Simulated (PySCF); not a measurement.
Screening by computed properties: pick the candidate that meets the target.

Species are written as SMILES; each is one conformer at its optimised geometry, gas phase, non-relativistic unless stated; the electronic structure was computed with PySCF and density fitting.

Dipoles, sizes and rotational constants follow the conformer. The torsions of the flexible species, by atom-mapped SMILES:
- `[CH3:1][SiH2:2][Si@H:3]([F:4])[c:5]1[cH:6][cH:7][cH:8][cH:9][n:10]1`: C1–Si2–Si3–F4 171°, Si2–Si3–C5–C6 134°
- `[CH2:1]=[CH:2][c:3]1[c:4]([OH:5])[cH:6][cH:7][cH:8][c:9]1[CH2:10][F:11]`: C1–C2–C3–C4 49°, C8–C9–C10–F11 -4°, H–O5–C4–C3 2°
- `[CH3:1][N:2]=[P:3]([CH3:4])([CH3:5])[CH:6]([CH3:7])[CH3:8]`: N2–P3–C6–C7 -62°
- `[CH:1]#[C:2][CH2:3][P:4]1[C:5]([CH3:6])=[C:7]1[CH:8]=[CH2:9]`: C2–C3–P4–C5 127°, C5–C7–C8–C9 -174°

(1) Wanted: HOMO energy between -6.4 eV and -6 eV (PBE0/pcSseg-1) and smallest rotational constant above 0.55 GHz (GFN2-xTB), at GFN2-xTB geometries. Which candidate meets both?
A. `CN=P(C)(C)C(C)C`
B. `C=CC1=C(O)C=CC=C1CF`
C. `C#CCP1C(C)=C1C=C`
D. `[Si@H]([SiH2]C)(c1ccccn1)F`

## Answers

(1) C. Computed values:
| species | HOMO energy | smallest rotational constant |
| --- | --- | --- |
| [Si@H]([SiH2]C)(c1ccccn1)F | -7.39 eV | 0.486 GHz |
| C=CC1=C(O)C=CC=C1CF | -6.55 eV | 0.610 GHz |
| C#CCP1C(C)=C1C=C | -6.23 eV | 0.773 GHz |
| CN=P(C)(C)C(C)C | -5.62 eV | 1.231 GHz |

Time and hardware: 4 timed runs behind this (PBE0/pcSseg-1 NMR shielding; inputs of 18 to 24 atoms) took 44 s to 1.9 min of wall time each, on one thread of Arm Neoverse N1 or Arm Neoverse V1 (where recorded). Some hosts were shared with other jobs, which can slow a run.
